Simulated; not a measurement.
Correlation energies from several functionals, in hartree. Species: Rg [Rn] 5f14 6d10 7s1; Ne [Ne]; Si3+ [Ne] 3s1. Method: non-relativistic Kohn-Sham, exchange-only LDA, spin-polarised, spherical densities, point nucleus; computed with a radial shooting solver on a logarithmic mesh with Libxc functionals. Every spin shell is full or empty, so the densities are truly spherical. Functionals are evaluated on that one density, not self-consistently.

[
 {"functional": "PW92", "Rg": "-12.082", "Ne": "-0.73854", "Si3+": "-0.90734"},
 {"functional": "PZ", "Rg": "-12.099", "Ne": "-0.73593", "Si3+": "-0.90430"},
 {"functional": "Chachiyo", "Rg": "-11.963", "Ne": "-0.72302", "Si3+": "-0.89171"},
 {"functional": "PBE", "Rg": "-7.3444", "Ne": "-0.34542", "Si3+": "-0.39956"},
 {"functional": "PBEsol", "Rg": "-8.1585", "Ne": "-0.40698", "Si3+": "-0.47360"},
 {"functional": "LYP", "Rg": "-6.1961", "Ne": "-0.38242", "Si3+": "-0.45485"},
 {"functional": "P86", "Rg": "-8.2068", "Ne": "-0.38368", "Si3+": "-0.45186"},
 {"functional": "PW91", "Rg": "-7.8438", "Ne": "-0.37681", "Si3+": "-0.44470"},
 {"functional": "AM05", "Rg": "-11.465", "Ne": "-0.66351", "Si3+": "-0.81870"},
 {"functional": "OP (B88)", "Rg": "-6.1156", "Ne": "-0.37635", "Si3+": "-0.44234"},
 {"functional": "B95", "Rg": "-9.1853", "Ne": "-0.38630", "Si3+": "-0.47974"},
 {"functional": "Tao-Mo", "Rg": "-7.2164", "Ne": "-0.30963", "Si3+": "-0.36183"}
]

Time and hardware: 3 timed runs behind this took 0.08 to 0.3 s of wall time each, on one thread (processor not recorded).
